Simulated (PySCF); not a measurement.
This PySCF input asks for the NMR shieldings of SMILES C=C1[CH2][Ga@H-]([NH3+])[C](=C)B1C, C₆H₁₃BGaN; the geometry comes from GFN2-xTB.

```python
import basis_set_exchange as bse
import numpy as np
from pyscf import gto, dft
from pyscf.prop import nmr

atoms = """
C     1.360268   -1.479947   -0.932267
C     0.972768   -0.710466    0.087060
C     0.372584   -1.298814    1.335791
Ga   -1.439908   -0.339682    1.126888
N    -1.941449   -1.455413   -0.728134
C    -0.636912    1.270694    0.136902
C    -1.313078    2.208300   -0.526832
B     0.849786    0.858019    0.092511
C     2.075303    1.823781    0.320093
H     1.751926   -1.054399   -1.843521
H     1.360041   -2.561754   -0.878472
H     0.905143   -0.915269    2.214441
H     0.447011   -2.391876    1.351415
H    -2.872732   -0.453993    1.801721
H    -0.997550   -1.570634   -1.115261
H    -2.352951   -2.377369   -0.601097
H    -2.503001   -0.945923   -1.405676
H    -0.844511    2.850400   -1.266656
H    -2.371704    2.387089   -0.369661
H     1.866604    2.853407    0.037775
H     2.962222    1.491218   -0.215789
H     2.339729    1.832019    1.377920
"""
names = dict.fromkeys(["C", "Ga", "N", "B", "H"], "pcSseg-1")
basis = {el: gto.basis.parse(bse.get_basis(n, elements=[el], fmt="nwchem")) for el, n in names.items()}
mol = gto.M(atom=atoms, basis=basis, charge=0, verbose=0)
mf = dft.RKS(mol, xc="PBE0")
mf.grids.level = 2
mf.grids.alignment = dft.numint.BLKSIZE   # the property module wants whole blocks of grid points
mf.conv_tol = 1e-9
mf.kernel()

calc = nmr.RKS(mf)   # GIAO
C = mf.mo_coeff
Co = C[:, mf.mo_occ > 0]
resp = mf.gen_response(singlet=True, hermi=2)
def vind(x):   # induced exchange potential for any number of trial vectors
    d = np.einsum("pi,xij,qj->xpq", C, 2 * x.reshape(-1, C.shape[1], Co.shape[1]), Co, optimize=True)
    return np.einsum("xpq,pi,qj->xij", resp(d - d.transpose(0, 2, 1)), C, Co, optimize=True).ravel()
mo1, _ = nmr.rhf.solve_mo1(calc, with_cphf=vind)
sigma = calc.kernel(mo1)
for i, s in enumerate(sigma):   # ppm
    w = np.linalg.eigvalsh((s + s.T) / 2)
    print("%2d %-2s iso %8.1f  s11 %8.1f  s22 %8.1f  s33 %8.1f" % (i, mol.atom_pure_symbol(i), w.mean(), *w))
```

Problem. What does it print?

Solution. 
```
 0 C  iso     82.0  s11    -11.3  s22    100.6  s33    156.6
 1 C  iso      2.6  s11   -111.2  s22    -39.0  s33    157.9
 2 C  iso    148.8  s11    117.1  s22    153.9  s33    175.4
 3 Ga iso   1510.8  s11   1420.0  s22   1521.4  s33   1591.0
 4 N  iso    233.0  s11    215.3  s22    230.0  s33    253.8
 5 C  iso     -3.1  s11    -87.6  s22    -74.1  s33    152.2
 6 C  iso     45.2  s11    -60.7  s22     38.4  s33    157.8
 7 B  iso     24.4  s11    -27.1  s22    -14.7  s33    115.0
 8 C  iso    176.7  s11    165.9  s22    172.5  s33    191.8
 9 H  iso     27.2  s11     23.9  s22     26.2  s33     31.5
10 H  iso     26.6  s11     23.3  s22     25.8  s33     30.8
11 H  iso     29.2  s11     25.8  s22     27.5  s33     34.4
12 H  iso     29.7  s11     26.4  s22     27.4  s33     35.4
13 H  iso     26.3  s11     20.0  s22     22.1  s33     36.7
14 H  iso     27.4  s11     18.5  s22     24.4  s33     39.4
15 H  iso     30.4  s11     24.3  s22     25.5  s33     41.6
16 H  iso     30.4  s11     24.1  s22     26.4  s33     40.5
17 H  iso     25.0  s11     21.7  s22     24.3  s33     28.9
18 H  iso     25.2  s11     21.8  s22     24.1  s33     29.9
19 H  iso     30.7  s11     26.6  s22     29.1  s33     36.3
20 H  iso     30.7  s11     26.6  s22     29.4  s33     36.2
21 H  iso     30.6  s11     27.1  s22     29.0  s33     35.7
```

These numbers come from an equivalent density-fitted implementation of the same equations, which agrees with the script to about 0.01 ppm for H and up to a few tenths of a ppm for heavy atoms, so last digits may differ.

Relativistic effects, spin–orbit coupling among them, are left out; they matter for Ga and for the light atoms bonded to it.

Size and cost of the density-fitted run: 242 basis functions, 110 s wall time on 1 thread of an Arm Neoverse V1, shared host; peak memory 1 GiB.
